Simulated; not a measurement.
`CO[SiH2]OC` → `CO[SiH3]` + `C=O` at 298.15 K and 1 bar (β-hydride elimination).

Calculated with an electronic-structure code (gas phase, PBE0-D4/def2-TZVP geometries, no zero-point term in ΔE). CBS: MP2 limit from def2 TZ/QZ plus the TZ coupled-cluster correction, frozen cores. This one scheme is used for every species. One conformer a species, not always the lowest.

```tsv
species	CCSD(T)/CBS energy (Eh)	H − E (kJ/mol)	S (J/(mol·K))
`CO[SiH2]OC`	-520.40828	292.5	364.6
`CO[SiH3]`	-405.93001	192.4	298.5
`C=O`	-114.39408	80.1	218.6
```

H − E and S are ideal-gas, rigid-rotor, harmonic terms from PBE0-D4/def2-TZVP, for one conformer and one mirror image of each species. 1 Eh = 2625.50 kJ/mol, R = 8.31446 J/(mol·K).

Task: By hand: ΔE, ΔH, ΔS and ΔG.

Result: ΔE = (-405.93001) + (-114.39408) − (-520.40828) = 0.08419 Eh = 221.0 kJ/mol. Δ(H − E) = 192.4 + 80.1 − 292.5 = -20.0, so ΔH = 201.0 kJ/mol. ΔS = 298.5 + 218.6 − 364.6 = 152.5 J/(mol·K). ΔG = 201.0 − 298.15 × (152.5)/1000 = 155.5 kJ/mol.

Task: By hand: the equilibrium constant, and the temperature at which ΔG would vanish if ΔH and ΔS stayed fixed.

Result: log₁₀ K = −ΔG/(RT ln 10) = -27.2. ΔG = 0 at ΔH/ΔS = 1318 K.

The number of gas molecules changes by +1, which sets the sign of ΔS. A doubt of 5 kJ/mol in ΔE shifts log₁₀ K by 0.9 here. Other conformers and mirror images would add mixing entropy, several J/(mol·K) or more a flexible species. Modes under 60 cm⁻¹, often nearly free rotors, make the harmonic entropy too high. These are equilibria of isolated gas molecules and say nothing of rates. Largest T1 diagnostic: 0.015 (customary marks: 0.02 for closed shells, 0.045 for open ones).

Wall-clock times of runs on species here (4 to 13 atoms): PBE0-D4/def2-TZVP relaxation (3 runs), 4.1 to 53 s each; PBE0-D4/def2-TZVP vibrational analysis (3 runs), 4 s to 3.4 min each. They ran on 2 to 4 threads of Intel Xeon Platinum 8259CL (where recorded). Some hosts were shared, and the program was a development build.
